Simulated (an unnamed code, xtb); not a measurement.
One start relaxed at several levels (xtb for GFN2-xTB, else the unnamed code in def2-TZVP; the unnamed code runs unrestricted): TiCl3 (intended: SMILES [Cl][Ti]([Cl])[Cl]), every atom displaced at random, sigma 0.30 A.

```xyz
4

Ti     0.3655    -0.2375    -0.4168
Cl    -0.6788     1.5439    -2.0349
Cl     1.4641     0.2869     1.5146
Cl    -1.1509    -1.5932     0.9370
```
Charge 0, spin multiplicity 2.

Bonds are judged by distance (1.2 times the sum of covalent radii, 1.32 for bridging hydrogen, 1.5 where pieces are held stiffly; atoms across a flat four-ring of two O, N, S or halogen bridges, and doubly bridged s-block atoms, are not joined).

The multiplicity alone is fixed; the levels may sit in different spatial states.

| level | first stationary point | lowering from it (kcal/mol) | final structure | point group | Cl–Ti bonds (Å) | lowest mode (cm⁻¹) | rough cost (core-s, shared machine) |
|---|---|---|---|---|---|---|---|
| GFN2-xTB | minimum | 0.0 | same bonds | C3v | 2.115 to 2.116 | 77 | - |
| PBE | minimum | 0.0 | same bonds | D3h | 2.196 | 75 | 200 |
| PBE0 | minimum | 0.0 | same bonds | D3h | 2.190 | 83 | 500 |

The multiplicity was held at 2; other spin states were not compared, and one may lie lower.
GFN2-xTB: This xTB method has no spin polarisation; the multiplicity only sets the occupations.
PBE, PBE0: At the end point <S²> = 0.76.
